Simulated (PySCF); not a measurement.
Computed shifts of a molecule C4H7BFN, PySCF with PBE/pcSseg-1, GIAO, gas phase, equivalent atoms averaged, in ppm (number of nuclei): ¹³C: 221.8 (1), 69.8 (1), 34.6 (1), 15.0 (1). ¹⁵N: 455.7 (1). ¹⁹F: -122.3 (1). ¹H: 4.25 (1), 4.02 (1), 2.91 (2), 1.41 (3). References: ¹³C against TMS (σ = 182.0 ppm); ¹⁵N against NH3 (σ = 267.0 ppm); ¹¹B against BF3 (σ = 83.9 ppm); ¹⁹F against CFCl3 (σ = 133.6 ppm); ¹H against TMS (σ = 31.49 ppm), references at their B3LYP-D3(BJ)/def2-TZVP geometries, non-relativistic. The structure is a stationary point at r2SCAN-D4/def2-SVP. One conformer was computed; it need not be the lowest.

Task: Pick the molecule that these values belong to.
(A) CCC1=NCB1F
(B) C=C1CNB1CF
(C) FB1C=CCCN1
(D) NB(F)[C@@H]1C=CC1

Result: A, CCC1=NCB1F
